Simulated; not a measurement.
Reactions of BClH7NSi2 (`BN([SiH3])[SiH2]Cl`).

Computed with an electronic-structure code on PBE0-D4/def2-TZVP structures; ΔE is electronic, products minus reactants. CBS: MP2 limit from def2 TZ/QZ plus the TZ coupled-cluster correction, frozen cores. This one scheme is used for every species. Functionals use def2-TZVPP. For Ge outer-core shells are correlated without core-valence functions, which leaves a few kJ/mol of doubt a bond. Scalar relativity is left out up to krypton. Each species was taken in one conformer, which may not be the lowest.

| reaction | ωB97M-V (eV) | PBE0-D4 (eV) | PBE-D4 (eV) |
| --- | --- | --- | --- |
| `BN([SiH3])[SiH2]Cl` + `N=C([SiH3])S` → `BSC(=N)[SiH3]` + `[SiH3]N[SiH2]Cl` | 0.25 | 0.20 | 0.18 |
| `BN([SiH3])[SiH2]Cl` + `NBO` → `NBO[SiH2]Cl` + `BN[SiH3]` | -0.53 | -0.50 | -0.49 |
| `BN([SiH3])[SiH2]Cl` + `N=C=O` → `O=C=N[SiH2]Cl` + `BN[SiH3]` | -0.42 | -0.43 | -0.40 |
| `BN([SiH3])[SiH2]Cl` + `C=CC` → `C=C(C)[SiH3]` + `BN[SiH2]Cl` | 0.44 | 0.39 | 0.35 |
| `BN([SiH3])[SiH2]Cl` + `BNC` → `BN(B)C` + `[SiH3]N[SiH2]Cl` | 0.26 | 0.28 | 0.31 |
| `BN([SiH3])[SiH2]Cl` + `OC1=CC1` → `[SiH3]OC1=CC1` + `BN[SiH2]Cl` | -0.43 | -0.39 | -0.39 |
| `BN([SiH3])[SiH2]Cl` + `C=N` → `C=N[SiH2]Cl` + `BN[SiH3]` | 0.01 | -0.01 | -0.04 |
| `BN([SiH3])[SiH2]Cl` + `CB(C)N` → `CB(N)C[SiH3]` + `BN[SiH2]Cl` | 0.33 | 0.28 | 0.25 |
| `BN([SiH3])[SiH2]Cl` + `[SH][GeH3]` → `Cl[SiH2][S][GeH3]` + `BN[SiH3]` | -0.12 | -0.19 | -0.22 |
| `BN([SiH3])[SiH2]Cl` + `CC=N` → `BN=CC` + `[SiH3]N[SiH2]Cl` | -0.02 | -0.11 | -0.19 |

Task: Give the CCSD(T)/CBS values in the same order. (Best estimate.)

Result: the program gave: 0.24, -0.52, -0.41, 0.46, 0.24, -0.43, 0.04, 0.35, -0.13, 0.03 eV.

Largest T1 diagnostic: 0.018, for `N=C=O`.

Wall-clock times of runs on species here (4 to 15 atoms): PBE-D4/def2-TZVPP single point (24 runs), 0.9 to 4 s each; B97M-V/def2-TZVPP single point (22 runs), 2.5 to 15 s each; PBE0-D4/def2-TZVP relaxation (24 runs), 4.7 to 90 s each; PBE0-D4/def2-TZVP vibrational analysis (22 runs), 11 s to 4.4 min each. They ran on 2 to 4 threads of various AMD EPYC, Arm Neoverse and Intel Xeon processors (where recorded). Some hosts were shared, so the times are rough. The program was a development build.
